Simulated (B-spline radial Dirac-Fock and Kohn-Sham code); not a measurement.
## Np⁺: L3-M45M45 lines in intermediate coupling

System: the Np⁺ ion in the configuration [Rn] 5f4 6d1 7s1.

These are calculated numbers from a radial atomic solver; the model is relaxed Dirac-Fock hole states (ΔSCF) with Breit and QED corrections and a finite nucleus. The two-hole levels come from diagonalising the Coulomb interaction among the jj configurations; intensities are independent-particle Coulomb rates. Kinetic energies are from the vacuum level. No correlation. Open outer shells are spectators and are not coupled to the holes.

```tsv
kinetic energy (eV)	J	leading jj holes (weight)	leading LS term (weight)	intensity (%)
9763.6	0	M4M4 (1.00)	³P0 (0.55)	0.5
9794.4	2	M4M4 (1.00)	³F2 (0.64)	2.7
9968.4	4	M4M5 (1.00)	¹G4 (0.84)	47.3
9969.5	1	M4M5 (1.00)	³P1 (1.00)	0.5
9975.3	2	M4M5 (1.00)	³P2 (0.51)	6.1
9987.9	3	M4M5 (1.00)	³F3 (1.00)	8.0
10133.4	0	M5M5 (1.00)	¹S0 (0.55)	1.5
10159.7	2	M5M5 (1.00)	¹D2 (0.49)	7.9
10170.7	4	M5M5 (1.00)	³F4 (0.84)	25.6
```

The strongest line, by its leading LS label ¹G4, lies at 9968.4 eV. The mean weight of the leading component is 1.00 in jj and 0.71 in LS coupling, so jj labels describe these levels better.
